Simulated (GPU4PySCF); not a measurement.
GPU4PySCF input file for Cr(Bz)2 (C₁₂H₁₂Cr), SMILES [Cr].c1ccccc1.c1ccccc1 (of its parts, which are bonded in the computed structure), neutral, multiplicity 1, PBE-D3(BJ)/def2-TZVP. 

```python
import numpy as np
import cupy as cp
from pyscf import gto, lo
from gpu4pyscf import dft
import os
os.environ['JAX_PLATFORMS'] = 'cpu'
from ase import Atoms, units
from ase.calculators.calculator import Calculator, all_changes
from sella import Sella

mol = gto.M(
    atom='''
    Cr   -0.00000000   -0.00000000    0.00000000
    C    -0.70731067    1.22509802    1.60443162
    C    -1.41462134    0.00000001    1.60443161
    C    -0.70731068   -1.22509802    1.60443162
    C     0.70731067   -1.22509802    1.60443161
    C     1.41462134    0.00000000    1.60443161
    C     0.70731068    1.22509802    1.60443161
    H    -1.24904241    2.16340493    1.55210111
    H    -2.49808482    0.00000001    1.55210111
    H    -1.24904242   -2.16340491    1.55210111
    H     1.24904240   -2.16340493    1.55210111
    H     2.49808483   -0.00000001    1.55210110
    H     1.24904243    2.16340491    1.55210110
    C     0.70731067   -1.22509802   -1.60443162
    C    -0.70731068   -1.22509802   -1.60443161
    C    -1.41462134   -0.00000000   -1.60443161
    C    -0.70731067    1.22509802   -1.60443161
    C     0.70731068    1.22509802   -1.60443162
    C     1.41462134   -0.00000001   -1.60443161
    H     1.24904241   -2.16340493   -1.55210111
    H    -1.24904243   -2.16340491   -1.55210110
    H    -2.49808483    0.00000001   -1.55210110
    H    -1.24904240    2.16340493   -1.55210111
    H     1.24904242    2.16340491   -1.55210111
    H     2.49808482   -0.00000001   -1.55210111
    ''',
    basis='def2-TZVP',
    charge=0,
    spin=0,
    max_memory=12000,
    verbose=3,
)
mf = dft.RKS(mol, xc='pbe').density_fit(auxbasis='def2-universal-jkfit')
mf.disp = 'd3bj'
mf.grids.atom_grid = (99, 590)
mf.conv_tol = 1e-9
mf.max_cycle = 100
mf.kernel()
grad = mf.nuc_grad_method()
scan = grad.as_scanner()
scan.verbose = scan.base.verbose = 0
class SCF(Calculator):
    implemented_properties = ['energy', 'forces']
    def calculate(self, atoms=None, properties=None, system_changes=all_changes):
        super().calculate(atoms, properties, system_changes)
        e, g = scan(mol.set_geom_(self.atoms.positions, unit='Angstrom', inplace=False))
        assert scan.converged
        self.results = {'energy': float(e) * units.Hartree, 'forces': -np.asarray(g) * units.Hartree / units.Bohr}
atoms = Atoms(mol.elements, mol.atom_coords(unit='Angstrom'), calculator=SCF())
conv = Sella(atoms, order=0, internal=True, allow_fragments=True).run(fmax=0.005, steps=200)
mol_eq = mol.set_geom_(atoms.positions, unit='Angstrom', inplace=False)
print(mol_eq.tostring(format='xyz'))
mf.reset(mol_eq)
mf.verbose = 3
mf.kernel()
```

Program output:

```
converged SCF energy = -1508.3883547215
     Step          Energy         fmax         cmax       rtrust          rho
Sella   0   -41045.337795       0.2441       0.0000       0.1000       1.0000
Sella   1   -41045.356216       0.2441       0.0000       0.1000       1.1274
Sella   2   -41045.358036       0.1233       0.0000       0.1000       1.3106
Sella   3   -41045.358409       0.0516       0.0000       0.1000       1.1759
Sella   4   -41045.358508       0.0133       0.0000       0.1000       1.6472
Sella   5   -41045.358713       0.0171       0.0000       0.1000       1.2071
Sella   6   -41045.358740       0.0139       0.0000       0.1000       1.1346
25
XYZ from PySCF
Cr          0.00000000       -0.00000000       -0.00000104
C          -0.71041021        1.23046216        1.59835928
C          -1.42082288        0.00000001        1.59837794
C          -0.71041022       -1.23046215        1.59835928
C           0.71041021       -1.23046216        1.59835928
C           1.42082288       -0.00000001        1.59837794
C           0.71041022        1.23046215        1.59835928
H          -1.25555880        2.17468922        1.54028164
H          -2.51112223        0.00000001        1.54030238
H          -1.25555882       -2.17468921        1.54028165
H           1.25555881       -2.17468922        1.54028165
H           2.51112223       -0.00000001        1.54030238
H           1.25555883        2.17468921        1.54028164
C           0.71041001       -1.23046182       -1.59835866
C          -0.71041003       -1.23046182       -1.59835866
C          -1.42082250        0.00000001       -1.59837732
C          -0.71041002        1.23046182       -1.59835866
C           0.71041002        1.23046182       -1.59835866
C           1.42082249       -0.00000001       -1.59837732
H           1.25555884       -2.17468929       -1.54028210
H          -1.25555887       -2.17468928       -1.54028209
H          -2.51112231        0.00000001       -1.54030282
H          -1.25555885        2.17468929       -1.54028209
H           1.25555886        2.17468927       -1.54028210
H           2.51112230       -0.00000001       -1.54030283
converged SCF energy = -1508.38912442657
```

Self-consistency was reached.
